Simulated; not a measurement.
`B[SiH](C)CO` + CH₃SH → `CSCO` + `B[SiH2]C`  (substitution at a C–Si bond)

Gas-phase electronic energies from the program, PBE0-D4/def2-TZVP geometries. CCSD(T)/CBS is the MP2 limit (def2-TZVPP, def2-QZVPP) plus CCSD(T) − MP2 in def2-TZVPP, frozen cores. This one scheme is used for every species. Functionals use def2-TZVPP. B3LYP here is the variant with VWN-RPA as its local correlation; programs differ in this. One conformer a species, not always the lowest.

**Question.** Is it downhill or uphill in electronic energy at CCSD(T)/CBS, and by how much? (Estimate.)

**Answer.** Computed: Uphill: ΔE = +1.0 kcal/mol.

**Question.** What do these levels give: r2SCANh-D4, BHLYP-D4, ωB97M-V, PBE-QIDH, revPBE, B3LYP, BHLYP, CAM-B3LYP, MP2/def2-SVP, CCSD/def2-SVP, CCSD(T)/def2-SVP, MP2/CBS(def2)? (An estimate is asked.)

**Answer.** The calculation gave: r2SCANh-D4 0.5, BHLYP-D4 1.1, ωB97M-V 1.2, PBE-QIDH 0.5, revPBE 0.0, B3LYP 0.4, BHLYP 0.5, CAM-B3LYP 0.5, MP2/def2-SVP 0.3, CCSD/def2-SVP 0.8, CCSD(T)/def2-SVP 0.6, MP2/CBS(def2) 0.5 kcal/mol.

Largest T1 diagnostic among the species: 0.011.

Leaving LDA and LC-ωPBE aside and taking each functional with its dispersion term where it has one, the values, not all of them listed here, spread over 1.0 kcal/mol, from revPBE-D4 to ωB97M-V.

Wall-clock times of runs on species here (6 to 14 atoms): revPBE-D4/def2-TZVPP single point (4 runs), 0.3 to 2 s each; PBE0-D4/def2-TZVP vibrational analysis (4 runs), 7.5 s to 2.5 min each. They ran on 2 to 4 threads of various AMD EPYC, Arm Neoverse and Intel Xeon processors. The hosts were shared with other jobs. The program was a development build.
